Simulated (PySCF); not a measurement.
# Ionisation energy of Cf(88+) by level of theory

Cf(88+) [Ne] (1S) → Cf(89+) [He] 2s2 2p5 (2P), as a difference of total energies. Calculation: PySCF 2.14, in an uncontracted even-tempered set (18 s from 80 bohr⁻², ratio 2.2; 13 p from 100 bohr⁻², ratio 2.2; 5 d from 400 bohr⁻², ratio 2.4; 5 f from 590 bohr⁻², ratio 2.4; 4 g from 890 bohr⁻², ratio 2.4); the spin-free X2C one-electron Hamiltonian (Gaussian nucleus). Correlated levels: nothing frozen; virtual orbitals above 40 to 60 times the deepest correlated orbital energy dropped. The calculations carry no spin-orbit coupling.

| method | ionisation energy (eV) |
| --- | --- |
| UHF | 30559.6 |
| LDA | 30548.9 |
| PBE | 30552.4 |
| r2SCAN | 30561.5 |
| B2PLYP | 30558.2 |
| BLYP | 30554.4 |
| MP2 (all electrons) | 30561.8 |

Task: Estimate what SCS-MP2 (all electrons) gives.

Result: 30561.5 eV, closest to r2SCAN among the rows shown.

Task: Estimate what PBE0 gives.

Result: 30554.7 eV, closest to BLYP among the rows shown.

A first-order spin-orbit estimate (lowest level to lowest level, LS coupling) adds -1539.6 eV.

For this ion Breit and QED terms and the two-electron picture change, all absent here, outweigh the differences among the correlated methods.

For comparison: 29000 ± 300 eV (theoretical estimate listed by NIST; NIST Atomic Spectra Database, ionization energies).
